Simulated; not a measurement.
Species: Sb IV. Configuration: [Kr] 4d10 5s2. Calculated with a radial shooting solver on a logarithmic mesh with Libxc functionals: Dirac Kohn-Sham, PBE, spin-unpolarised, spherical densities, finite nucleus; Fermi nuclear charge, rms radius 4.6802 fm.

Unscreened Slater integrals over Kohn-Sham orbitals (eV). Large and small components are both included. Empty in this configuration: 5p1/2.

integral,value
"F0(5s1/2,5s1/2)",12.108
"F0(5s1/2,4d5/2)",14.687
"G2(5s1/2,4d5/2)",2.0477
"F0(5s1/2,4d3/2)",14.714
"G2(5s1/2,4d3/2)",1.9828
"F0(5s1/2,4p3/2)",15.043
"G1(5s1/2,4p3/2)",1.0933
"F0(5s1/2,5p1/2)",11.253
"G1(5s1/2,5p1/2)",7.6294
"F0(4d5/2,4d5/2)",23.997
"F2(4d5/2,4d5/2)",12.094
"F4(4d5/2,4d5/2)",7.9863
"F0(4d5/2,4d3/2)",24.141
"F2(4d5/2,4d3/2)",12.164
"G2(4d5/2,4d3/2)",12.154
"G4(4d5/2,4d3/2)",8.0274
"F0(4d5/2,4p3/2)",25.939
"F2(4d5/2,4p3/2)",13.102
"G1(4d5/2,4p3/2)",16.656
"G3(4d5/2,4p3/2)",10.278
"F0(4d5/2,5p1/2)",13.100
"G3(4d5/2,5p1/2)",1.2508
"F0(4d3/2,4d3/2)",24.288
"F2(4d3/2,4d3/2)",12.238
"F0(4d3/2,4p3/2)",26.122
"F2(4d3/2,4p3/2)",13.224
"G1(4d3/2,4p3/2)",16.828
"G3(4d3/2,4p3/2)",10.391
"F0(4d3/2,5p1/2)",13.120
"G1(4d3/2,5p1/2)",1.3547
"F0(4p3/2,4p3/2)",28.425
"F2(4p3/2,4p3/2)",14.911
"F0(4p3/2,5p1/2)",13.359
"G2(4p3/2,5p1/2)",0.81016
"F0(5p1/2,5p1/2)",10.589

Cost: the run behind this took 0.14 s on one thread (processor not recorded).
